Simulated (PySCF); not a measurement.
**Computed properties of bromine (Br₂), SMILES BrBr**

bromine (Br2), SMILES BrBr. Geometry: B3LYP-D3(BJ)/def2-TZVP. The values are those of a single conformer. All values are computed for the isolated molecule unless a solvent is named; none is compared with measurement here.

**Structure.** The optimised structure has D∞h symmetry. All 1 harmonic modes at B3LYP-D3(BJ)/def2-TZVP (PySCF) are real, so it is a minimum.

**Vibrations.** No mode carries more than 0.5 km/mol of infrared intensity. The softest mode is at 313 cm⁻¹ and the zero-point energy is 0.4 kcal/mol.

**Electronic structure.** CAM-B3LYP/def2-TZVPD (PySCF) places the frontier levels at -9.52 and -2.71 eV, a gap of 6.81 eV, and gives a dipole moment of 0.00 D and a mean polarisability of 45.7 bohr³. PBE/def2-TZVPD (PySCF) at the same geometry gives -6.91 and -4.69 eV, so its gap is 4.59 eV narrower. An orbital gap is neither the optical nor the fundamental gap.

**Excitations.** TDA-PBE0/def2-TZVPD (PySCF) has S1 at 2.82 eV (440 nm, f = 0.001, dark); the most intense of the 10 singlets computed lies at 8.15 eV (f = 0.47). Strengths of degenerate partners are summed. T1 (TDA) is at 2.02 eV, 0.80 eV under S1. TDA-PBE/def2-TZVPD (PySCF) puts S1 at 2.63 eV.

**Solvation.** SMD-B3LYP/def2-SVP (PySCF) gives -1.4 kcal/mol in water, -4.0 kcal/mol in ethylethanoate, -4.0 kcal/mol in acetone (1 M in both phases, gas-phase geometry); acetone and ethylethanoate hold the molecule about equally well, and both better than water.
